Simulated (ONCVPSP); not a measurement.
## Pseudopotential generation for Sr: ONCV, PBEsol, scalar-relativistic.

Input for ONCVPSP 4.0.1:

```
# ATOM AND REFERENCE CONFIGURATION
# atsym  z   nc   nv     iexc    psfile
  Sr 38.00    6    2  -116133      upf
#
#   n    l    f
    1    0    2.00
    2    0    2.00
    2    1    6.00
    3    0    2.00
    3    1    6.00
    3    2   10.00
    4    0    2.00
    4    1    6.00
#
# PSEUDOPOTENTIAL AND OPTIMIZATION
# lmax
    2
#
#   l,   rc,      ep,       ncon, nbas, qcut
    0    1.60    0.00    5    7    8.80
    1    2.20    0.00    4    9    4.90
    2    1.65    0.07    3    7    5.00
#
# LOCAL POTENTIAL
# lloc, lpopt,  rc(5),   dvloc0
    4    4    1.35    2.00
#
# VANDERBILT-KLEINMAN-BYLANDER PROJECTORs
# l, nproj, debl
    0    2    3.20
    1    3    1.60
    2    2    3.60
#
# MODEL CORE CHARGE
# icmod, fcfact, rcfact
    0    0.00    0.00
#
# LOG DERIVATIVE ANALYSIS
# epsh1, epsh2, depsh
   -4.00    5.00    0.02
#
# OUTPUT GRID
# rlmax, drl
    6.00    0.01
#
# TEST CONFIGURATIONS
# ncnf
    4
# nvcnf
#   n    l    f
    3
    4    0    2.00
    4    1    6.00
    5    0    2.00
#
    3
    4    0    2.00
    4    1    6.00
    5    0    1.00
#
    3
    4    0    2.00
    4    1    6.00
    5    0    1.50
#
    4
    4    0    2.00
    4    1    6.00
    5    0    1.00
    5    1    1.00
#
```

Command:

```bash
oncvpsp.x < Sr.dat > Sr.out
```

The program printed (shortened: citation, most of the input echo, consistency checks and plot data are left out):

```
ONCVPSP  (Optimized Norm-Conservinng Vanderbilt PSeudopotential)
scalar-relativistic version 4.0.1

test_data: must have ncon+3 <= nbas <= ncon+5, l=   0
 for nproj=2
ERROR: test_data found   1 ERROR; stopping
```

The run stopped because the input breaks a rule of the program on the basis size: nbas must lie between ncon + 3 and ncon + 5.

The run took about 0.01 s on one core of a shared server CPU.
